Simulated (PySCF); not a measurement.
C₃H₂F₂O₂, SMILES O1C(F)(OC1=C)F.

Geometry: TPSSh-D3(BJ)/def2-SVP. The structure was generated by enumeration, and PubChem lists no compound with its InChIKey, so it may never have been made.

Method: PySCF with TPSSh-D3(BJ)/def2-SVP.

Frequencies are harmonic and unscaled.

Computed harmonic wavenumbers and intensities:
```json
[
 {"mode": "1", "ν (cm⁻¹)": "122", "IR (km/mol)": "0.1", "Raman (Å⁴/amu)": "3.6", "depolarisation": "0.75", "moving atoms (share of kinetic energy)": "F 33 %, C 31 %, O 26 %, H 10 %"},
 {"mode": "2", "ν (cm⁻¹)": "328", "IR (km/mol)": "0.0", "Raman (Å⁴/amu)": "1.5", "depolarisation": "0.75", "moving atoms (share of kinetic energy)": "H 31 %, C 31 %, O 26 %, F 12 %"},
 {"mode": "3", "ν (cm⁻¹)": "359", "IR (km/mol)": "0.0", "Raman (Å⁴/amu)": "1.3", "depolarisation": "0.75", "moving atoms (share of kinetic energy)": "O 52 %, F 44 %"},
 {"mode": "4", "ν (cm⁻¹)": "464", "IR (km/mol)": "7.6", "Raman (Å⁴/amu)": "4.1", "depolarisation": "0.46", "moving atoms (share of kinetic energy)": "F 70 %, C 18 %, O 10 %"},
 {"mode": "5", "ν (cm⁻¹)": "525", "IR (km/mol)": "3.4", "Raman (Å⁴/amu)": "0.6", "depolarisation": "0.75", "moving atoms (share of kinetic energy)": "C 53 %, F 39 %"},
 {"mode": "6", "ν (cm⁻¹)": "594", "IR (km/mol)": "0.4", "Raman (Å⁴/amu)": "0.9", "depolarisation": "0.75", "moving atoms (share of kinetic energy)": "O 52 %, F 19 %, C 18 %, H 11 %"},
 {"mode": "7", "ν (cm⁻¹)": "675", "IR (km/mol)": "0.0", "Raman (Å⁴/amu)": "4.8", "depolarisation": "0.75", "moving atoms (share of kinetic energy)": "C 38 %, O 36 %, F 22 %"},
 {"mode": "8", "ν (cm⁻¹)": "683", "IR (km/mol)": "0.0", "Raman (Å⁴/amu)": "2.7", "depolarisation": "0.75", "moving atoms (share of kinetic energy)": "H 95 %"},
 {"mode": "9", "ν (cm⁻¹)": "734", "IR (km/mol)": "9.3", "Raman (Å⁴/amu)": "11.1", "depolarisation": "0.21", "moving atoms (share of kinetic energy)": "F 64 %, C 29 %"},
 {"mode": "10", "ν (cm⁻¹)": "783", "IR (km/mol)": "68.4", "Raman (Å⁴/amu)": "3.1", "depolarisation": "0.75", "moving atoms (share of kinetic energy)": "H 73 %, C 27 %"},
 {"mode": "11", "ν (cm⁻¹)": "900", "IR (km/mol)": "3.1", "Raman (Å⁴/amu)": "1.2", "depolarisation": "0.75", "moving atoms (share of kinetic energy)": "O 43 %, H 31 %, C 26 %"},
 {"mode": "12", "ν (cm⁻¹)": "910", "IR (km/mol)": "93.1", "Raman (Å⁴/amu)": "2.4", "depolarisation": "0.65", "moving atoms (share of kinetic energy)": "O 54 %, C 22 %, F 18 %"},
 {"mode": "13", "ν (cm⁻¹)": "1000", "IR (km/mol)": "25.8", "Raman (Å⁴/amu)": "0.8", "depolarisation": "0.75", "moving atoms (share of kinetic energy)": "C 68 %, H 21 %, O 10 %"},
 {"mode": "14", "ν (cm⁻¹)": "1057", "IR (km/mol)": "11.0", "Raman (Å⁴/amu)": "10.1", "depolarisation": "0.08", "moving atoms (share of kinetic energy)": "O 96 %"},
 {"mode": "15", "ν (cm⁻¹)": "1271", "IR (km/mol)": "352.7", "Raman (Å⁴/amu)": "0.4", "depolarisation": "0.75", "moving atoms (share of kinetic energy)": "C 77 %, F 21 %"},
 {"mode": "16", "ν (cm⁻¹)": "1285", "IR (km/mol)": "937.9", "Raman (Å⁴/amu)": "2.1", "depolarisation": "0.38", "moving atoms (share of kinetic energy)": "C 78 %, F 11 %"},
 {"mode": "17", "ν (cm⁻¹)": "1336", "IR (km/mol)": "208.7", "Raman (Å⁴/amu)": "0.0", "depolarisation": "–", "moving atoms (share of kinetic energy)": "C 69 %, O 24 %"},
 {"mode": "18", "ν (cm⁻¹)": "1405", "IR (km/mol)": "38.0", "Raman (Å⁴/amu)": "9.8", "depolarisation": "0.71", "moving atoms (share of kinetic energy)": "H 81 %, C 18 %"},
 {"mode": "19", "ν (cm⁻¹)": "1833", "IR (km/mol)": "216.9", "Raman (Å⁴/amu)": "22.2", "depolarisation": "0.12", "moving atoms (share of kinetic energy)": "C 95 %"},
 {"mode": "20", "ν (cm⁻¹)": "3196", "IR (km/mol)": "10.1", "Raman (Å⁴/amu)": "101.8", "depolarisation": "0.12", "moving atoms (share of kinetic energy)": "H 95 %"},
 {"mode": "21", "ν (cm⁻¹)": "3308", "IR (km/mol)": "1.8", "Raman (Å⁴/amu)": "63.0", "depolarisation": "0.75", "moving atoms (share of kinetic energy)": "H 89 %, C 11 %"}
]
```
